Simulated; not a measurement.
Sg13+, configuration [Rn] 5f7 (the NIST ground configuration). Calculated with a radial shooting solver on a logarithmic mesh with Libxc functionals: Dirac Kohn-Sham, LDA (Slater exchange, Perdew-Wang correlation), spin-unpolarised, spherical densities, point nucleus; open shells are shared between the two j in proportion to 2j + 1; speed of light set to 205.554 atomic units (1.5 times the physical value, a model run).

Radial electron density D(r) = 4 pi r^2 rho(r):

r (bohr)  D(r) (e/bohr)
0.001475          32.14
0.001703          39.18
0.001967          47.40
0.002254          56.31
0.002603          66.91
0.003006          78.62
0.003472          91.19
0.003977          103.5
0.004593          116.4
0.005305          128.4
0.006127          138.8
0.007019          146.1
0.008106          150.7
0.009362          151.7
0.01081           149.4
0.01249           145.0
0.01431           140.8
0.01652           138.8
0.01908           141.9
0.02204           151.7
0.02525           166.4
0.02916           184.7
0.03367           200.1
0.03889           207.2
0.04455           203.7
0.05145           191.7
0.05942           179.5
0.06862           176.5
0.07862           185.5
0.0908            200.9
0.1049            208.2
0.1211            196.1
0.1387            171.0
0.1602            147.7
0.1851            143.8
0.2137            155.8
0.2468            161.3
0.2828            144.2
0.3266            107.7
0.3771            74.76
0.4356            61.10
0.499             61.10
0.5763            59.94
0.6656            50.40
0.7686            37.04
0.8806            26.91
1.017             19.94
1.175             14.38
1.356             8.909
1.554             4.534
1.795             1.658
2.073            0.4306
2.394           0.07592
2.743          0.009882
3.167         0.0007070

D(r) has 5 maxima, at r = 0.00907, 0.0395, 0.104, 0.239, 0.528 bohr, and minima at 0.0164, 0.0659, 0.176, 0.461 bohr, inside which lie 1.95, 11.06, 30.86, 62.68 electrons.

The run behind this took 0.18 s (wall time) on one thread (processor not recorded).
